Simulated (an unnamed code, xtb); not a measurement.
**CH5GaO2: which of two isomers lies lower**

Structure X: `C[O][GaH][OH]`, a singlet. Structure Y: `[CH3][Ga]([OH])[OH]`, a singlet. Both are isolated molecules in the gas phase, relaxed with B3LYP-D3(BJ)/def2-SVP; the shapes shown needn't be the lowest conformers.

X (Å):

| atom | x (Å) | y (Å) | z (Å) |
| --- | --- | --- | --- |
| C | 1.3870 | -1.8246 | -0.1543 |
| Ga | -0.7223 | 0.0657 | 0.1804 |
| O | 0.9631 | -0.4893 | -0.0499 |
| O | -0.8730 | 1.8397 | 0.2668 |
| H | 1.8980 | -1.9930 | -1.1204 |
| H | 0.5603 | -2.5601 | -0.0852 |
| H | 2.1094 | -2.0646 | 0.6481 |
| H | -1.9499 | -0.8753 | 0.2967 |
| H | -0.0269 | 2.2991 | 0.1794 |

Y (Å):

```xyz
9

C    -0.0056   -0.6853    0.6590
Ga    1.8134    0.0202    0.7358
O     2.1358    1.7646    0.4480
O     3.2066   -1.0573    1.0930
H    -0.6566   -0.1180    1.3408
H    -0.4021   -0.5768   -0.3619
H    -0.0191   -1.7474    0.9401
H     3.0586    2.0427    0.4976
H     4.0764   -0.6392    1.1098
```

Quicker runs give these differences E(Y) − E(X): GFN2-xTB −5.3 kcal/mol; HF/STO-3G +0.7 kcal/mol (at GFN2-xTB geometries); r2SCAN-D4/def2-SVP −20.4 kcal/mol (at GFN2-xTB geometries).

Task: Estimate E(Y) − E(X) at the level CCSD(T)/def2-SVP + ΔMP2/def2-TZVPP.

Result: Calculated at CCSD(T)/def2-SVP + ΔMP2/def2-TZVPP: E(Y) − E(X) = −23.3 kcal/mol, so structure Y lies lower.

The same difference at several levels:

| level | geometry | E(Y) − E(X) (kcal/mol) | departure from the last row (kcal/mol) | job, with rough time for the two |
| --- | --- | --- | --- | --- |
| GFN2-xTB | GFN2-xTB | −5.3 | +18.0 | optimisation |
| HF/STO-3G | GFN2-xTB | +0.7 | +24.1 | single point, 0.38 s |
| r2SCAN-D4/def2-SVP | GFN2-xTB | −20.4 | +3.0 | single point, 2.2 s |
| B3LYP-D3(BJ)/def2-SVP | B3LYP-D3(BJ)/def2-SVP | −17.2 | +6.1 | optimisation, 21 s |
| HF/def2-SVP | B3LYP-D3(BJ)/def2-SVP | −16.5 | +6.8 | part of the CCSD(T) run |
| MP2/def2-SVP | B3LYP-D3(BJ)/def2-SVP | −20.8 | +2.6 | part of the CCSD(T) run |
| CCSD(T)/def2-SVP | B3LYP-D3(BJ)/def2-SVP | −18.5 | +4.8 | single point |
| CCSD(T)/def2-SVP + ΔMP2/def2-TZVPP | B3LYP-D3(BJ)/def2-SVP | −23.3 |  | single point, 18 s |

As drawn, Y has 1 C–Ga, 1 O–H in place of 1 C–O, 1 Ga–H.

HF/STO-3G puts the two in the other order. The largest departure from CCSD(T)/def2-SVP + ΔMP2/def2-TZVPP is that of HF/STO-3G, 24.1 kcal/mol. A small imaginary or near-zero mode remains, so no thermal terms are given. The last row adds to CCSD(T) the change of the MP2 difference between the two basis sets, here −4.8 kcal/mol, a large step that makes the value less sure.

The correlated steps freeze 12 core orbitals; the filled d shell of Ga is correlated, in a basis made for valence electrons. Codes used: unnamed code, xtb 6.7.1; the last row on 2 threads of Intel(R) Xeon(R) 6975P-C (Granite Rapids) on a shared host.
